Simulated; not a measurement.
Lr I, configuration [Rn] 5f14 6d0.5 7s1 7p1.5 (fractional occupations, a model configuration). Calculated with a radial shooting solver on a logarithmic mesh with Libxc functionals: Dirac Kohn-Sham, LDA (Slater exchange, Perdew-Wang correlation), spin-unpolarised, spherical densities, finite nucleus; open shells are shared between the two j in proportion to 2j + 1; Fermi nuclear charge, rms radius 5.95 fm (estimated from 0.836 A^(1/3) + 0.57 fm).

Radial electron density D(r) = 4 pi r^2 rho(r):

```
   r/bohr * D(r) (the largest magnitude, 204, reaches the edge; | marks zero)
  0.00218 |                         *
 0.002579 |                             *
 0.003051 |                                 *
 0.003609 |                                     *
  0.00427 |                                        *
 0.005051 |                                           *
 0.005927 |                                             *
 0.007011 |                                             *
 0.008294 |                                             *
 0.009811 |                                           *
  0.01161 |                                         *
  0.01373 |                                       *
  0.01611 |                                       *
  0.01906 |                                         *
  0.02255 |                                             *
  0.02667 |                                                 *
  0.03155 |                                                     *
  0.03702 |                                                      *
   0.0438 |                                                   *
  0.05181 |                                               *
  0.06129 |                                            *
   0.0725 |                                              *
  0.08576 |                                                   *
   0.1006 |                                                      *
    0.119 |                                                  *
   0.1408 |                                          *
   0.1666 |                                    *
   0.1971 |                                     *
   0.2331 |                                        *
   0.2736 |                                      *
   0.3236 |                             *
   0.3828 |                   *
   0.4528 |               *
   0.5357 |              *
   0.6286 |              *
   0.7436 |           *
   0.8797 |        *
    1.041 |      *
    1.231 |    *
    1.456 |  *
    1.709 | *
    2.021 |*
    2.391 |*
    2.829 *
    3.346 *
    3.958 *
    4.645 *
    5.495 *
      6.5 *
    7.689 *
    9.096 *
    10.76 *
    12.63 *
    14.94 *
```

D(r) has 5 maxima, at r = 0.00696, 0.0356, 0.101, 0.243, 0.544 bohr, and minima at 0.0154, 0.0623, 0.175, 0.502 bohr, inside which lie 2.16, 10.72, 30.24, 64.18 electrons.

The run behind this took 0.23 s of wall time on one thread (processor not recorded).
